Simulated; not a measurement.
Results of a calculation; reference values are marked as such.
The mean radii <r> (bohr) of the occupied orbitals of an atom or ion are listed with their occupations. Code: a radial shooting solver on a logarithmic mesh with Libxc functionals. Model: non-relativistic Kohn-Sham, r2SCAN, spin-polarised, spherical densities, point nucleus; meta-GGA in the generalised Kohn-Sham scheme.

orbital  occ.      <r>
1s up       1  0.01399
1s down     1  0.01399
2s up       1  0.05819
2s down     1  0.05819
2p up       3  0.04899
2p down     3  0.04899
3s up       1   0.1431
3s down     1   0.1431
3p up       3   0.1352
3p down     3   0.1352
3d up       5   0.1164
3d down     5   0.1164
4s up       1   0.2965
4s down     1   0.2965
4p up       3   0.2938
4p down     3   0.2938
4d up       5   0.2855
4d down     5   0.2855
4f up       7   0.2646
4f down     7   0.2646
5s up       1   0.5870
5s down     1   0.5872
5p up       3   0.6029
5p down     3   0.6030
5d up       5   0.6424
5d down     5   0.6422
6s up       1    1.268
6s down     1    1.255
5f up       7   0.7626
5f down     7   0.7582
6p up       3    1.381
6p down     3    1.362
6d up       4    1.749
7s up       1    2.816

Name the element and its charge. Open shells, if any, are filled with parallel spins first.

Answer. Z = 108, hassium, charge +3: Hs3+ in [Rn] 5f14 6d4 7s1. The 1s radius gives Z: for a bare nucleus <r> = 1.5/Z, 0.01389 bohr for Z = 108, and screening makes it slightly larger (0.01399 here). The occupations add up to 105, and the charge is Z minus that.

Cost: the run behind this took 0.35 s of wall time on one thread (processor not recorded).
